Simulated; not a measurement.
Consider the formal exchange of groups at a Ge–Cl bond: `[SiH3][GeH2][Cl]` + `CCC(O)(O)F` → `C[CH2][GeH2][SiH3]` + `OC(O)(F)Cl`.

Calculated with an electronic-structure code (gas phase, PBE0-D4/def2-TZVP geometries, no zero-point term in ΔE). CCSD(T)/CBS adds triple-zeta CCSD(T) − MP2 to the extrapolated MP2 energy (def2 sets, frozen cores). DFT in def2-TZVPP. B3LYP here is the variant with VWN-RPA as its local correlation; programs differ in this. For Ge outer-core shells are correlated without core-valence functions, which leaves a few kJ/mol of doubt a bond. Scalar relativity is left out up to krypton. Each species was taken in one conformer, which may not be the lowest.

`[SiH3][GeH2][Cl]`:

Cartesian coordinates in Å:
```
Si 0.757 0.373 -0.915
Ge -0.676 -0.522 0.761
Cl -1.252 1.141 2.029
H 1.195 -0.717 -1.828
H 1.942 0.982 -0.260
H 0.015 1.401 -1.685
H 0.005 -1.545 1.685
H -1.986 -1.113 0.214
```

`CCC(O)(O)F`:

```xyz
13

C     1.403   -0.020   -0.867
C     0.633   -0.003    0.439
C    -0.848    0.253    0.253
O    -1.489   -0.659   -0.578
O    -1.439    0.313    1.493
F    -1.031    1.448   -0.391
H     1.023   -0.790   -1.542
H     2.460   -0.221   -0.683
H     1.325    0.940   -1.379
H     1.010    0.773    1.109
H     0.737   -0.954    0.970
H    -1.400   -1.529   -0.176
H    -2.384    0.449    1.352
```

`C[CH2][GeH2][SiH3]`:

Cartesian coordinates in Å:
```
C -0.869 -1.652 0.415
C -0.606 -0.384 1.214
Ge 0.920 0.655 0.536
Si 0.541 1.389 -1.699
H -0.001 -2.316 0.420
H -1.101 -1.429 -0.631
H -1.714 -2.213 0.823
H -1.482 0.270 1.208
H -0.399 -0.621 2.261
H 1.171 1.879 1.441
H 2.189 -0.225 0.578
H -0.675 2.246 -1.754
H 0.329 0.227 -2.606
H 1.697 2.175 -2.207
```

`OC(O)(F)Cl`:

```xyz
7

O    -1.209    0.071   -0.044
C     0.098   -0.309    0.009
O     0.963    0.705    0.283
F     0.153   -1.255    0.962
Cl    0.649   -1.030   -1.532
H    -1.311    0.691   -0.775
H     0.657    1.126    1.097
```

```json
{"level": "PBE-D4", "ΔE (kJ/mol)": "123.4", "difference from CCSD(T)/CBS": "-13.7"}
{"level": "PBE0-D4", "ΔE (kJ/mol)": "132.5", "difference from CCSD(T)/CBS": "-4.6"}
{"level": "B3LYP-D4", "ΔE (kJ/mol)": "136.6", "difference from CCSD(T)/CBS": "-0.5"}
{"level": "ωB97X-V", "ΔE (kJ/mol)": "139.6", "difference from CCSD(T)/CBS": "2.5"}
{"level": "ωB97M-V", "ΔE (kJ/mol)": "138.2", "difference from CCSD(T)/CBS": "1.1"}
{"level": "r2SCAN", "ΔE (kJ/mol)": "133.8", "difference from CCSD(T)/CBS": "-3.3"}
{"level": "PBE0", "ΔE (kJ/mol)": "133.9", "difference from CCSD(T)/CBS": "-3.2"}
{"level": "B3LYP", "ΔE (kJ/mol)": "139.2", "difference from CCSD(T)/CBS": "2.1"}
{"level": "SCS-MP2/def2-TZVPP", "ΔE (kJ/mol)": "139.1", "difference from CCSD(T)/CBS": "2.0"}
{"level": "SCS-MP2/def2-QZVPP", "ΔE (kJ/mol)": "140.3", "difference from CCSD(T)/CBS": "3.2"}
{"level": "CCSD(T)/CBS", "ΔE (kJ/mol)": "137.1", "difference from CCSD(T)/CBS": "0"}
```

Largest T1 diagnostic among the species: 0.011.

In def2-TZVPP, CCSD(T) changes the Hartree–Fock value by −27.3 kJ/mol (the triples alone add −4.7 kJ/mol) and MP2 changes it by −28.4 kJ/mol. From PBE to PBE0 (25 % exact exchange), in def2-TZVPP and without D4, ΔE moves by +9.0 kJ/mol.

CCSD(T)/CBS has its own doubt, a few kJ/mol and more with outer-core shells, so smaller differences from it don't rank the levels.

Wall-clock times of runs on species here (7 to 14 atoms): PBE-D4/def2-TZVPP single point (4 runs), 2.1 to 5.5 s each on 2 threads, plus one NVIDIA H100 GPU for 2 of the runs; B3LYP-D4/def2-TZVPP single point (4 runs), 2.4 to 11 s each on 2 threads, plus one NVIDIA H100 GPU for 2 of the runs; wB97M-V/def2-TZVPP single point (4 runs), 4.6 to 27 s each on 2 threads, plus one NVIDIA H100 GPU for 2 of the runs; B97M-V/def2-TZVPP single point (2 runs), 9 to 20 s each on 2 threads; PBE0-D4/def2-TZVP relaxation (4 runs), 8 to 35 s each on 2 threads, plus one NVIDIA H100 GPU for 2 of the runs; PBE0-D4/def2-TZVP vibrational analysis (2 runs), 1.9 to 3.4 min each on 2 threads. They ran on AMD EPYC 7R13 or Arm Neoverse V1 (where recorded). Some hosts and some GPUs were shared with other jobs. The program was a development build.
